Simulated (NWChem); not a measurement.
System: InH$_{2}$OClF$_{2}$; SMILES of its parts O.[In]([Cl])([F])[F]

Parts of the log:

```
             Northwest Computational Chemistry Package (NWChem) 7.3.0
             --------------------------------------------------------

 C1  symmetry detected

                             Geometry "geometry" -> ""
                             -------------------------

 Output coordinates in angstroms (scale by  1.889725989 to convert to a.u.)

  No.       Tag          Charge          X              Y              Z
 ---- ---------------- ---------- -------------- -------------- --------------
    1 In                  49.0000     0.11812090     0.06318770     0.13744627
    2 F                    9.0000    -1.29504151     1.16950942     1.05108063
    3 F                    9.0000     1.87431049     0.96067460     0.09033973
    4 Cl                  17.0000    -0.18971403    -2.22965908    -0.16866414
    5 O                    8.0000    -0.79020710     1.45873258    -1.47190942
    6 H                    1.0000    -1.33218322     1.81365388    -0.71271677
    7 H                    1.0000    -0.12236636     2.15283639    -1.65236782

 Effective nuclear repulsion energy (a.u.)     653.4778922015

                                 NWChem DFT Module
                                 -----------------

 Summary of "ao basis" -> "ao basis" (spherical)
 ------------------------------------------------------------------------------
       Tag                 Description            Shells   Functions and Types
 ---------------- ------------------------------  ------  ---------------------
 In                         def2-svp                10       26   4s4p2d
 F                          def2-svp                 6       14   3s2p1d
 Cl                         def2-svp                 8       18   4s3p1d
 O                          def2-svp                 6       14   3s2p1d
 H                          def2-svp                 3        5   2s1p

            General Information
            -------------------
          SCF calculation type: DFT
          Wavefunction type:  closed shell.
          No. of atoms     :     7
          No. of electrons :    66
           Alpha electrons :    33
            Beta electrons :    33
          Charge           :     0
          Spin multiplicity:     1
          Use of symmetry is: off; symmetry adaption is: off
          Maximum number of iterations: 150
          AO basis - number of functions:    96
                     number of shells:    42
          Convergence on energy requested:  1.00D-06
          Convergence on density requested:  1.00D-05
          Convergence on gradient requested:  5.00D-04

              XC Information
              --------------
                         B3LYP Method XC Potential
                     Hartree-Fock (Exact) Exchange  0.200
                        Slater Exchange Functional  0.800 local
                    Becke 1988 Exchange Functional  0.720 non-local
              Lee-Yang-Parr Correlation Functional  0.810
                  VWN I RPA Correlation Functional  0.190 local

             Grid Information
             ----------------
          Grid used for XC integration:  medium
          Radial quadrature: Mura-Knowles
          Angular quadrature: Lebedev.
          Tag              B.-S. Rad. Rad. Pts. Rad. Cut. Ang. Pts.
          ---              ---------- --------- --------- ---------
          In                  1.55      123           9.0       590
          F                   0.50       49          10.0       434
          Cl                  1.00       88          12.0       590
          O                   0.60       49          10.0       434
          H                   0.35       45          11.0       434
          Grid pruning is: on
          Number of quadrature shells:   448
          Spatial weights used:  Erf1

      Superposition of Atomic Density Guess
      -------------------------------------

 Sum of atomic energies:        -951.64855571

      Non-variational initial energy
      ------------------------------

 Total energy =    -923.013559
 1-e energy   =   -2048.319582
 2-e energy   =     776.238502
 HOMO         =      -0.445084
 LUMO         =      -0.112478

     ---------------------------------------------
      Total Density - Mulliken Population Analysis
     ---------------------------------------------

    Atom       Charge   Shell Charges
 -----------   ------   -------------------------------------------------------
    1 In  21    19.21   2.59 -0.60  0.47  0.14  3.24  2.75  0.39  0.12  9.73  0.38
    2 F    9     9.76   1.99  1.15  0.81  3.56  2.24  0.00
    3 F    9     9.76   1.99  1.15  0.81  3.56  2.24  0.00
    4 Cl  17    17.45   2.00  1.99  1.23  0.72  5.94  2.14  3.42  0.01
    5 O    8     8.52   1.99  1.09  0.61  2.96  1.87  0.00
    6 H    1     0.65   0.50  0.09  0.06
    7 H    1     0.65   0.51  0.08  0.06

   convergence    iter        energy       DeltaE   RMS-Dens  Diis-err
 ---------------- ----- ----------------- --------- --------- ---------
 d= 0,ls=0.0,diis     1   -926.1226182894 -1.28D+03  2.57D-02  1.29D+00
 d= 0,ls=0.0,diis     2   -925.7740269719  3.49D-01  1.53D-02  5.51D+00
 d= 0,ls=0.0,diis     3   -926.2735188247 -4.99D-01  2.82D-03  6.09D-02
 d= 0,ls=0.0,diis     4   -926.2768618088 -3.34D-03  1.18D-03  3.24D-02
 d= 0,ls=0.0,diis     5   -926.2802322559 -3.37D-03  2.55D-04  7.51D-04
  Resetting Diis
 d= 0,ls=0.0,diis     6   -926.2802776949 -4.54D-05  1.12D-04  2.52D-04
 d= 0,ls=0.0,diis     7   -926.2803032094 -2.55D-05  3.84D-05  6.82D-06
 d= 0,ls=0.0,diis     8   -926.2803018178  1.39D-06  2.52D-05  2.26D-05
 d= 0,ls=0.0,diis     9   -926.2803038464 -2.03D-06  2.60D-06  1.17D-07
 d= 0,ls=0.0,diis    10   -926.2803038577 -1.13D-08  6.87D-07  1.17D-08

         Total DFT energy =     -926.280303857699
      One electron energy =    -2050.917899612801
           Coulomb energy =      851.013006652233
    Exchange-Corr. energy =      -75.442931955081
 Nuclear repulsion energy =      349.067521057950

 Numeric. integr. density =       66.000001343632

                       DFT Final Molecular Orbital Analysis
                       ------------------------------------

 Vector   31  Occ=2.000000D+00  E=-3.582996D-01
              MO Center=  8.0D-01,  2.0D-01,  1.8D-01, r^2= 4.3D+00
   Bfn.  Coefficient  Atom+Function         Bfn.  Coefficient  Atom+Function
  ----- ------------  ---------------      ----- ------------  ---------------
    45      0.461381  3 F  py                48     -0.319954  3 F  py
    66     -0.276694  4 Cl py                31      0.258544  2 F  py
    63     -0.230681  4 Cl py                34     -0.173313  2 F  py
    21     -0.159680  1 In d  2              46      0.152266  3 F  pz
    60     -0.134231  4 Cl py                44     -0.119017  3 F  px

 Vector   32  Occ=2.000000D+00  E=-3.287687D-01
              MO Center= -1.7D-01, -2.1D+00, -1.5D-01, r^2= 1.6D+00
   Bfn.  Coefficient  Atom+Function         Bfn.  Coefficient  Atom+Function
  ----- ------------  ---------------      ----- ------------  ---------------
    67      0.595592  4 Cl pz                64      0.444782  4 Cl pz
    61      0.258746  4 Cl pz                65      0.162582  4 Cl px
    62      0.122084  4 Cl px                66     -0.096479  4 Cl py
    18      0.089941  1 In d -1              63     -0.071748  4 Cl py
    59      0.070952  4 Cl px                46      0.069428  3 F  pz

 Vector   33  Occ=2.000000D+00  E=-3.259869D-01
              MO Center= -1.6D-01, -2.0D+00, -1.3D-01, r^2= 1.7D+00
   Bfn.  Coefficient  Atom+Function         Bfn.  Coefficient  Atom+Function
  ----- ------------  ---------------      ----- ------------  ---------------
    65      0.596352  4 Cl px                62      0.447080  4 Cl px
    59      0.259656  4 Cl px                67     -0.172842  4 Cl pz
    64     -0.128980  4 Cl pz                17      0.101346  1 In d -2
    31      0.075716  2 F  py                45     -0.075680  3 F  py
    61     -0.074970  4 Cl pz                14      0.072160  1 In px

 Vector   34  Occ=0.000000D+00  E=-1.021863D-01
              MO Center=  1.4D-01, -2.1D-01,  2.1D-01, r^2= 4.0D+00
   Bfn.  Coefficient  Atom+Function         Bfn.  Coefficient  Atom+Function
  ----- ------------  ---------------      ----- ------------  ---------------
     3      0.645418  1 In s                  4      0.606718  1 In s
    66     -0.411870  4 Cl py                 1     -0.395490  1 In s
    63     -0.229149  4 Cl py                75     -0.206344  5 O  s
    44     -0.196621  3 F  px                58     -0.193940  4 Cl s
    47      0.166077  3 F  px                43     -0.159964  3 F  s

 Vector   35  Occ=0.000000D+00  E=-2.052636D-02
              MO Center=  1.1D-01,  3.6D-01, -2.1D-01, r^2= 5.7D+00
   Bfn.  Coefficient  Atom+Function         Bfn.  Coefficient  Atom+Function
  ----- ------------  ---------------      ----- ------------  ---------------
    16      0.564986  1 In pz                75      0.463839  5 O  s
    13      0.456300  1 In pz                93     -0.372499  7 H  s
    67     -0.206363  4 Cl pz                74      0.173775  5 O  s
    15     -0.154760  1 In py                46      0.139981  3 F  pz
    10     -0.124658  1 In pz                49     -0.120160  3 F  pz

 Vector   36  Occ=0.000000D+00  E= 1.950165D-02
              MO Center= -6.5D-02,  1.2D+00, -6.5D-01, r^2= 6.0D+00
   Bfn.  Coefficient  Atom+Function         Bfn.  Coefficient  Atom+Function
  ----- ------------  ---------------      ----- ------------  ---------------
    93      0.729717  7 H  s                 75     -0.556327  5 O  s
    15      0.448849  1 In py                16      0.377157  1 In pz
     3     -0.309518  1 In s                 13      0.306570  1 In pz
    80     -0.281530  5 O  py                88      0.277344  6 H  s
    77     -0.251370  5 O  py                58      0.230327  4 Cl s

     ---------------------------------------------
      Total Density - Mulliken Population Analysis
     ---------------------------------------------

    Atom       Charge   Shell Charges
 -----------   ------   -------------------------------------------------------
    1 In  21    20.10   2.60 -0.60  0.75  0.06  3.23  2.77  0.80  0.21  9.69  0.59
    2 F    9     9.44   1.99  1.12  0.84  3.31  2.18  0.00
    3 F    9     9.43   1.99  1.12  0.84  3.31  2.16  0.00
    4 Cl  17    17.22   2.00  1.98  1.28  0.68  5.93  2.13  3.20  0.01
    5 O    8     8.24   1.99  1.09  0.61  2.88  1.67  0.01
    6 H    1     0.78   0.63  0.09  0.07
    7 H    1     0.78   0.66  0.06  0.07

     -------------------------------------------
      Total Density - Lowdin Population Analysis
     -------------------------------------------

    Atom       Charge   Shell Charges
 -----------   ------   -------------------------------------------------------
    1 In  21    20.59   1.37  0.53  0.59  0.29  3.03  2.84  0.93  0.44  9.44  1.14
    2 F    9     9.33   1.98  1.03  0.81  3.21  2.30  0.00
    3 F    9     9.31   1.98  1.03  0.81  3.20  2.29  0.00
    4 Cl  17    17.01   2.00  1.96  1.06  0.79  5.82  2.24  3.14  0.01
    5 O    8     8.01   1.97  0.86  0.58  2.68  1.90  0.02
    6 H    1     0.89   0.52  0.19  0.18
    7 H    1     0.87   0.54  0.16  0.17

     Multipole analysis of the density
     ---------------------------------

     L   x y z        total         alpha         beta         nuclear
     -   - - -        -----         -----         ----         -------
     0   0 0 0     -0.000000    -33.000000    -33.000000     66.000000

     1   1 0 0     -0.232629      3.008712      3.008712     -6.250052
     1   0 1 0      0.667345      2.005376      2.005376     -3.343408
     1   0 0 1     -0.672659      3.299972      3.299972     -7.272602

     2   2 0 0    -42.847311   -118.559305   -118.559305    194.271298
     2   1 1 0     -1.608428      2.729548      2.729548     -7.067525
     2   1 0 1      1.088299     -0.553347     -0.553347      2.194993
     2   0 2 0    -36.420977   -250.616037   -250.616037    464.811096
     2   0 1 1     -4.559630      4.160763      4.160763    -12.881157
     2   0 0 2    -37.119555    -74.745366    -74.745366    112.371178
```

Level: B3LYP/def2-SVP with def2 effective core potentials on In. Structure relaxed at the PBE-D3(BJ)/def2-SVP level. B3LYP is NWChem's, with the RPA form of VWN correlation. def2 effective core potentials on In; no spin-orbit coupling.

Which NWChem input produces such a log?

Several could match; the one computed here: the input that was run:
```
start job
memory heap 200 mb stack 900 mb global 1100 mb
geometry units angstroms noautoz
  In     0.197222    -0.061430     0.058873
  F      0.650585    -1.061979    -1.629045
  F      0.922871    -0.928667     1.675424
  Cl    -0.490304     2.166568    -0.035706
  O     -1.443350    -1.669606    -0.232545
  H     -0.902558    -1.931234    -1.029524
  H     -1.271965    -2.370349     0.430737
end
basis spherical
  * library def2-svp
end
ecp
  In library def2-ecp
end
dft
  xc b3lyp
  iterations 150
  mulliken
end
task dft energy
```
